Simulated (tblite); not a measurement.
Computed values, GFN2-xTB/tblite, gas phase, harmonic and unscaled. Against measured fundamentals such values can be off by several per cent, at times by over 20. Modes of hydrogen on phosphorus and silicon can be 10 to 20 % off. One conformer each. Thermal functions are those of the rigid rotor and harmonic oscillator, without mixing of conformers.

Question: Order these by their zero-point energy, highest first (kJ/mol).
A. `F[C@H]1C[C@H](C([SiH3])[SiH3])C1` (C5H13FSi2)
B. `C#C/C=C(/C)C(F)=C=O` (C7H5FO)
C. `S1[C@H](C1)C` (C3H6S)
D. `COC(=O)CCCO` (C5H10O3)
E. `C=CC([SiH3])([SiH3])CCF` (C5H13FSi2)
F. `P#CP` (CH2P2)
G. `CS[Si@@H]1[SiH2][SiH2][Si@@H]1C` (C2H12SSi4)

Answer: A (412.2), E (407.1), D (386.5), G (325.7), B (245.1), C (213.7), F (58.5).

```csv
SMILES,atoms,mass (u),symmetry number,modes under 300 cm⁻¹,ZPE (kJ/mol),S translation (J/(mol K)),S rotation,S vibration,S,Cp
F[C@H]1C[C@H](C([SiH3])[SiH3])C1,21,148.05,1,8,412.2,162.9,121.0,91.8,375.7,131.1
C=CC([SiH3])([SiH3])CCF,21,148.05,1,10,407.1,162.9,119.2,92.2,374.3,143.3
COC(=O)CCCO,18,118.06,1,8,386.5,160.1,115.5,95.7,371.2,112.8
CS[Si@@H]1[SiH2][SiH2][Si@@H]1C,19,179.97,1,11,325.7,165.3,123.7,137.4,426.4,173.0
C#C/C=C(/C)C(F)=C=O,14,124.03,1,7,245.1,160.7,116.4,78.7,355.7,119.7
C[C@H]1CS1,10,74.02,1,2,213.7,154.2,98.5,13.6,266.4,56.8
P#CP,5,75.96,1,2,58.5,154.6,92.2,13.2,259.9,51.6
```

Entropies and Cp are for 200 K and 1 bar.

Timing: 6 of the runs behind this (GFN2-xTB harmonic vibrations; inputs of 10 to 21 atoms) took 0.16 to 1.6 s of wall time each (median 0.82 s), on one thread of various Arm Neoverse and Intel Xeon processors. The hosts were shared with other jobs.
